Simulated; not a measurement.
Results at the PBE0-D4/def2-TZVP geometry: size of the dipole moment (ωB97M-V/def2-TZVPP) 4.79 D; HOMO–LUMO gap (B3LYP/def2-TZVPP) 3.59 eV; ideal-gas entropy at 298 K and 1 bar (rigid rotor, harmonic PBE0-D4/def2-TZVP) 442 J/(mol·K).

(1) Which molecule gave them?
A. `C[N]=[Mo]([F])([Cl])([Cl])[Cl]`
B. `C[N]=[Mo]([NH2])([NH2])=[O]`
C. `[OH][Mo]([OH])([F])([F])([F])[F]`
D. `[NH]=[Mo](=[NH])([F])[Cl]`

Answers

(1) A. The others give `C[N]=[Mo]([NH2])([NH2])=[O]`: 2.39, 5.52, 395; `[NH]=[Mo](=[NH])([F])[Cl]`: 3.32, 5.53, 345; `[OH][Mo]([OH])([F])([F])([F])[F]`: 3.11, 5.68, 388.

B3LYP here is the variant with VWN-RPA as its local correlation; programs differ in this.

Wall times of runs on species here: PBE0-D4/def2-TZVP vibrational analysis (4 runs), 1.7 to 2.2 min each. They ran on 2 to 8 threads of AMD EPYC 7B13 or AMD EPYC 7R13 (where recorded), plus one NVIDIA H100 GPU for 2 of the runs. Some shared hosts and GPUs; development build.
